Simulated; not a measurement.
The structure below was handed to an optimiser as a first guess. CH4Si2, drawn as [C]=[SiH][SiH3].

```xyz
7

Si     1.2571     0.0940    -0.2253
Si    -0.9614    -0.0504    -0.0113
C      2.1909    -1.2255     0.1989
H      1.8541     1.4288    -0.0700
H     -1.4067    -1.3876    -0.4306
H     -1.6020     0.9686    -0.8559
H     -1.3321     0.1722     1.3941
```
Charge 0, spin multiplicity 1.

Method: PBE-D3(BJ)/def2-TZVP, restricted.

After 28 energy evaluations the energy has fallen by 60.3 kcal/mol and it rearranges. Against the intended bonding: No longer counted as bonds: Si1–Si2 (2.23 → 3.41 Å). Newly counted as bonds: Si2–C3 (3.37 → 1.83 Å). The end point (Cs): minimum.

Final geometry:
Distances (Å): Si1–C3 1.657, Si1–H4 1.495, Si2–C3 1.830, Si2–H5 1.500, Si2–H6 1.497, Si2–H7 1.497; angles (°): C3–Si1–H4 128.2, C3–Si2–H5 105.7, C3–Si2–H6 112.8, C3–Si2–H7 112.8, H5–Si2–H6 108.3, H5–Si2–H7 108.3, H6–Si2–H7 108.8, Si1–C3–Si2 155.6.

Another start of this set ends 42.2 kcal/mol lower at this level (bonds 1 C–H, 2 C–Si, 4 H–Si, 1 Si–Si; Cs). Bonds are judged by distance (1.2 times the sum of covalent radii, 1.32 for bridging hydrogen, 1.5 where pieces are held stiffly; atoms across a flat four-ring of two O, N, S or halogen bridges, and doubly bridged s-block atoms, are not joined).
